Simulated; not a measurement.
Species: Gd2+. Configuration: [Xe] 4f7 5d1 (the NIST ground configuration). Method: scalar-relativistic Kohn-Sham, r2SCAN, spin-polarised, spherical densities, finite nucleus; open shells are filled with parallel spins first (spin-orbit coupling, left out, can overturn this in heavy ions); meta-GGA in the generalised Kohn-Sham scheme; Fermi nuclear charge, rms radius 5.1569 fm; computed with a radial shooting solver on a logarithmic mesh with Libxc functionals.

X-ray form factor f0, the Fourier transform of the density (f0(0) = 62):

sin(theta)/lambda (1/angstrom)  f0 (electrons)
0.05                                    61.242
0.1                                     59.148
0.15                                    56.153
0.2                                     52.727
0.25                                    49.240
0.3                                     45.921
0.4                                     40.135
0.5                                     35.441
0.6                                     31.535
0.8                                     25.339
1                                       20.958
1.25                                    17.480
1.5                                     15.208
2                                       11.592

The run behind this took 0.23 s (wall time) on one thread (processor not recorded).
